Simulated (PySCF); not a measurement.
Species: SiMe2(NHMe)2, C4H14N2Si.
Structure used (PBE0-D3(BJ)/def2-SVP), in Å, numbered top down from 1:
```xyz
21
C4H14N2Si angstrom
Si     0.4640   -0.0141    0.3138
C      0.5337   -0.1108    2.1900
H      1.0824    0.7513    2.6010
H      1.0494   -1.0242    2.5291
H     -0.4763   -0.1088    2.6292
C      2.2099    0.0290   -0.3816
H      2.7752   -0.8591   -0.0576
H      2.7652    0.9184   -0.0418
H      2.1990    0.0360   -1.4833
N     -0.3120    1.3966   -0.3304
C     -1.6867    1.7567   -0.0960
H      0.2678    2.1508   -0.6781
H     -2.1595    2.1942   -0.9933
H     -2.2598    0.8495    0.1530
H     -1.8314    2.4750    0.7358
N     -0.4905   -1.3773   -0.1740
C     -0.8470   -1.6765   -1.5372
H     -0.6061   -2.1480    0.4726
H     -1.8791   -2.0608   -1.6213
H     -0.8052   -0.7497   -2.1312
H     -0.1797   -2.4123   -2.0285
```

Computed, not measured: TDDFT PBE0/def2-SVPD, vertical, gas phase, core orbitals frozen in the response in PySCF.

Orbital energies (eV): HOMO-3 -9.22, HOMO-2 -8.53, HOMO-1 -6.49, HOMO -6.32, LUMO 0.49, LUMO+1 1.29, LUMO+2 1.31.

Computed singlets:

| state | E (eV) | f |
| --- | --- | --- |
| S1 | 5.68 | 0.0086 |
| S2 | 5.82 | 0.0066 |
| S3 | 6.57 | 0.014 |
| S4 | 6.59 | 0.0001 |
| S5 | 6.61 | 0.0005 |
| S6 | 6.72 | 0.0008 |
| S7 | 6.84 | 0.032 |
| S8 | 6.86 | 0.022 |
| S9 | 7.23 | 0.021 |
| S10 | 7.36 | 0.0004 |

Which orbital pair leads each of S1, S2, S3, S7 and S8, and how does its energy difference Δε compare with the excitation energy?

```csv
state,leading configuration,weight,Δε (eV),E (eV),E − Δε (eV),f,other configurations
S1,HOMO→LUMO,0.93,6.81,5.68,-1.13,0.0086,–
S2,HOMO-1→LUMO,0.88,6.97,5.82,-1.15,0.0066,–
S3,HOMO→LUMO+1,0.76,7.61,6.57,-1.04,0.014,H-1→L+2 (17%)
S7,HOMO-1→LUMO+1,0.76,7.77,6.84,-0.94,0.032,H→L+2 (20%)
S8,HOMO-1→LUMO+2,0.76,7.79,6.86,-0.93,0.022,H→L+1 (14%)
```

E − Δε runs from -1.15 to -0.93 eV. 

H and L stand for HOMO and LUMO. The other states: S4 6.59 eV, f 0.0001, H→L+3 (56%), H→L+2 (23%), H-1→L (11%); S5 6.61 eV, f 0.0005, H→L+2 (50%), H→L+3 (31%), H-1→L+1 (15%); S6 6.72 eV, f 0.0008, H-1→L+3 (75%), H→L+4 (11%); S9 7.23 eV, f 0.021, H→L+4 (85%), H-1→L+3 (12%); S10 7.36 eV, f 0.0004, H-1→L+4 (91%).

Pair triplets and singlets of the same leading configuration (75% or more in both) and give the splittings.

```
configuration  triplet  E(T) (eV)  singlet  E(S) (eV)  E(S) − E(T) (eV)
    HOMO→LUMO       T1       5.52       S1       5.68             +0.16
  HOMO-1→LUMO       T2       5.65       S2       5.82             +0.17
  HOMO→LUMO+1       T4       6.47       S3       6.57             +0.10
```

The 4 triplets are Tamm–Dancoff values, the singlets full response.

Summed over the main configurations (up to three a state, each over 8%) of all 10 singlets, the electron leaves HOMO-1 with weight 4.61 and HOMO with weight 4.60.

One conformer stands for the species.

Without π bonds the low states may be Rydberg-like; a valence basis with one diffuse set may place them up to an eV too high.

The TDDFT PBE0/def2-SVPD run behind this (21 atoms in its input) took 23 s of wall time on 2 threads of AMD EPYC 9R45, with a peak memory of 1.5 GiB. The host was shared, so the time is rough.
